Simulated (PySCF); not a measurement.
A side-by-side comparison of computed properties.

First species: C5H8ClF3Si.
SMILES: `FC(F)(F)[Si@H](CCl)C1CC1`

Second species: C₅H₈ClF₃Si.
SMILES: `FC(F)(F)[C@@H](Cl)[C@H]1CC[SiH2]1`

Levels: PBE0/pcSseg-1 for dipole moment, HOMO energy, LUMO energy and HOMO–LUMO gap; GFN2-xTB for rotational constant A and rotational constant C. Geometries: GFN2-xTB. Each structure is a single optimised conformer of the isolated species, non-relativistic unless stated; the electronic structure was computed with PySCF and density fitting.

The conformers computed, where there is a choice (atom-mapped SMILES and torsion angles):
- `[F:1][C:2]([F:3])([F:4])[Si@H:5]([CH2:6][Cl:7])[CH:8]1[CH2:9][CH2:10]1`: F1–C2–Si5–C6 -49°, C2–Si5–C6–Cl7 179°, C2–Si5–C8–C9 -176°
- `[F:1][C:2]([F:3])([F:4])[C@@H:5]([Cl:6])[C@H:7]1[CH2:8][CH2:9][SiH2:10]1`: F1–C2–C5–Cl6 176°, C2–C5–C7–C8 178°

Which of the two has the higher LUMO energy, and by how much?

The first: 0.10 eV against 0.04 eV, a difference of 0.06 eV.

Which of the two has the higher dipole moment, and by how much?

The second: 2.44 D against 1.61 D, a difference of 0.83 D.

Which has the higher HOMO energy?

The first: -8.23 eV against -8.30 eV, a difference of 0.07 eV.

Which of the two has the higher rotational constant C, and by how much?

The second: 0.650 GHz against 0.475 GHz, a difference of 0.175 GHz.

Which has the higher rotational constant A?

The second: 1.567 GHz against 1.136 GHz, a difference of 0.431 GHz.

On the first: A dipole of 1.61 D is allowed in C1, and pure rotational transitions are dipole-allowed. The dipole equals about 5.4 × 10⁻³⁰ C·m (1 D = 3.33564 × 10⁻³⁰ C·m).

On the second: A dipole of 2.44 D is allowed in C1, and pure rotational transitions are dipole-allowed. In atomic units the dipole is 0.96 e·bohr (1 au = 2.5417 D).

Cost: two timed runs behind this (PBE0/pcSseg-1 NMR shielding; inputs of 18 atoms) took 1.8 min of wall time each, on one thread of Arm Neoverse N1. The hosts were shared with other jobs.
